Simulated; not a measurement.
Input file:

```yaml
crystal:
  periodic: [false, false, false]
  atoms:
    - { symbol: C, position_ang: [-1.962519, 0.198366, 1.170079] }
    - { symbol: C, position_ang: [-1.22493, -0.517624, 0.502136] }
    - { symbol: Si, position_ang: [0.185867, -0.955108, -0.639715] }
    - { symbol: "N", position_ang: [0.981175, -2.399594, 0.032437] }
    - { symbol: C, position_ang: [0.941263, 0.748619, -0.581222] }
    - { symbol: Al, position_ang: [-0.484258, 1.805497, 0.226917] }
    - { symbol: H, position_ang: [-2.710051, 0.659289, 1.804314] }
    - { symbol: H, position_ang: [-0.392319, -1.334978, -1.913299] }
    - { symbol: H, position_ang: [1.637199, -2.098486, 0.799092] }
    - { symbol: H, position_ang: [1.640286, -2.768232, -0.7012] }
    - { symbol: H, position_ang: [1.841722, 0.740605, 0.042665] }
    - { symbol: H, position_ang: [1.241756, 1.080563, -1.579512] }
    - { symbol: H, position_ang: [-0.212932, 2.410059, 1.575586] }
    - { symbol: H, position_ang: [-1.495057, 2.401924, -0.709478] }
basis:
  gaussian: { orbitals: STO-3G }
hamiltonian:
  xc: r2scan
  dispersion: d4
md:
  timestep: 2.0
  n_steps: 40
  ensemble: nvt_langevin
  temperature: 300.0
  initial_velocities: maxwell_boltzmann
  seed: 57168
  friction: 0.02
```

Command:

```bash
$ dft run input.yaml --threads 1 --pin off --max-ram 2048MiB --backend cpu --events-out ev --progress --plain --runs-dir out
```

Hardware: 1 thread of AMD EPYC 9R45 96-Core Processor (Zen 5), with other jobs on the host.

Task: Roughly how long does this run take, and how much memory?

Result: 84 s, with a peak of 0.15 GiB, for 41 ionic steps.
